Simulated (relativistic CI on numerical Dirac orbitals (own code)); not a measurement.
**What each ingredient does to the levels of Cn63+**

Base calculation: Dirac-Coulomb-Breit CI, separate exchange-only KLI orbitals for each configuration, model QED, unscaled Slater integrals.

Configurations in the expansion (outside the closed core [Ar] 3d10): 4s2 4p6 4d10 4f3, 4s2 4p6 4d9 4f4, 4s2 4p6 4d10 4f2 5s, 4s2 4p5 4d10 4f4, 4s2 4p6 4d10 4f2 5p, 4s2 4p6 4d10 4f 5s2, 4s2 4p4 4d10 4f5, 4s 4p6 4d10 4f4, 4s2 4p6 4d9 4f3 5s, 4s2 4p6 4d10 4f 5s 5p, 4s2 4p6 4d10 4f2 5d, 4s2 4p6 4d9 4f2 5s2, 4s2 4p6 4d9 4f3 5p, 4s2 4p6 4d10 4f 5s 5d, 4s2 4p6 4d10 4f 5p2, 4s2 4p6 4d10 4f2 5f, 4s2 4p6 4d10 4f2 5g, 4p6 4d10 4f5, 4s2 4p6 4d10 4f 5p 5d, 4s2 4p5 4d10 4f3 5s, 4s2 4p6 4d10 4f2 6s, 4s2 4p5 4d10 4f2 5s2, 4s2 4p6 4d10 4f 5d2, 4s2 4p6 4d10 4f2 6p, 4s2 4p6 4d10 4f2 6d, 4s2 4p6 4d10 4f2 6g, 4s 4p6 4d10 4f2 5s2, 4s2 4p6 4d10 4f2 7s, 4p6 4d10 4f4 5s. Levels of other configurations are missing.

Variants: (1) QED terms removed. Shifts of the energy above 4s2 4p6 4d10 4f3 4I°_9/2, in cm⁻¹, for the lowest level and the first level of each name with at least 55 % of one term (blank where a level changes its place among those of its configuration and J or its character, or is not in the variant):

| Level | Base | Δ(1) |
| --- | --- | --- |
| 4s2 4p6 4d10 4f3 4I°_9/2 | 0 | 0 |
| 4s2 4p6 4d10 4f3 4I°_11/2 | 339490 | -1135 |
| 4s2 4p6 4d10 4f3 2K°_13/2 | 413946 | -1152 |
| 4s2 4p6 4d10 4f3 4F°_5/2 | 417102 | -1130 |
| 4s2 4p6 4d10 4f3 4G°_7/2 | 462344 | -1146 |
| 4s2 4p6 4d10 4f3 4D°_1/2 | 485043 | -1127 |
| 4s2 4p6 4d10 4f3 4I°_13/2 | 710372 | -2251 |
| 4s2 4p6 4d10 4f3 2H°_11/2 | 768849 | -2260 |
| 4s2 4p6 4d10 4f3 2D°_5/2 | 811410 | -2267 |
| 4s2 4p6 4d10 4f3 2P°_1/2 | 833692 | -2262 |
| 4s2 4p6 4d10 4f3 2I°_13/2 | 837200 | -2264 |
| 4s2 4p6 4d10 4f3 2L°_17/2 | 846059 | -2268 |

At this charge energies of transitions that change n are usually good to better than 1 %, and those within a shell (Δn = 0) to a few per cent.

Ionisation energy from the two ground configurations alone: base 4155.24 eV.

LS names give the leading component of a level, which can be under half, so a name can repeat, a term be missing and a line seem to break the LS rules.

Of two timed runs behind this, the shorter needed 20 s of wall time and the longer 22 s, on one thread (processor not recorded).
